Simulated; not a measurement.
All-electron atom: neutral polonium in [Xe] 4f14 5d8 6s2 6p6 (not the ground configuration). All-electron calculation, Dirac Kohn-Sham, PBEsol, spin-unpolarised, spherical densities, finite nucleus; open shells fill j = l - 1/2 first; Fermi nuclear charge, rms radius 5.5628 fm. Program: a radial shooting solver on a logarithmic mesh with Libxc functionals.

Normalised radial functions P(r) = r R(r) (large component), r in bohr:

r,5p1/2,6p1/2,6p3/2
0.001485,0.0211,0.0074,0.0013
0.002013,0.0291,0.0101,0.0023
0.002728,0.0405,0.0141,0.0040
0.003697,0.0569,0.0198,0.0069
0.005011,0.0806,0.0281,0.0116
0.006845,0.1151,0.0401,0.0195
0.009277,0.1610,0.0561,0.0312
0.01257,0.2195,0.0765,0.0480
0.01704,0.2850,0.0993,0.0697
0.02309,0.3407,0.1186,0.0933
0.0313,0.3518,0.1224,0.1096
0.04242,0.2690,0.0933,0.1026
0.05749,0.0544,0.0182,0.0544
0.07791,-0.2556,-0.0898,-0.0374
0.1056,-0.4859,-0.1690,-0.1317
0.1431,-0.3751,-0.1274,-0.1427
0.1939,0.1488,0.0576,-0.0113
0.2628,0.6719,0.2341,0.1753
0.3562,0.5424,0.1672,0.1977
0.4828,-0.3142,-0.1486,-0.0392
0.6543,-1.1404,-0.3783,-0.3088
0.8939,-1.2227,-0.1904,-0.2675
1.211,-0.7178,0.3019,0.1212
1.642,-0.2444,0.6909,0.5417
2.225,-0.0457,0.7305,0.7012
3.016,-0.0041,0.5048,0.5740
4.087,-0.0001,0.2392,0.3279
5.539,0.0000,0.0758,0.1311
7.507,0.0000,0.0148,0.0348

5p1/2: eigenvalue -136.90 eV, 3 radial nodes at r = 0.0609, 0.180, 0.438 bohr, <r> = 0.853 bohr, 90 % of the charge inside 1.22 bohr. 6p1/2: eigenvalue -9.915 eV, 4 radial nodes at r = 0.0607, 0.179, 0.424, 1.01 bohr, <r> = 2.32 bohr, 90 % of the charge inside 3.43 bohr. 6p3/2: eigenvalue -6.732 eV, 4 radial nodes at r = 0.0697, 0.197, 0.465, 1.12 bohr, <r> = 2.66 bohr, 90 % of the charge inside 3.96 bohr.

Time and hardware: the run behind this needed 0.22 s of wall time on one thread (processor not recorded).
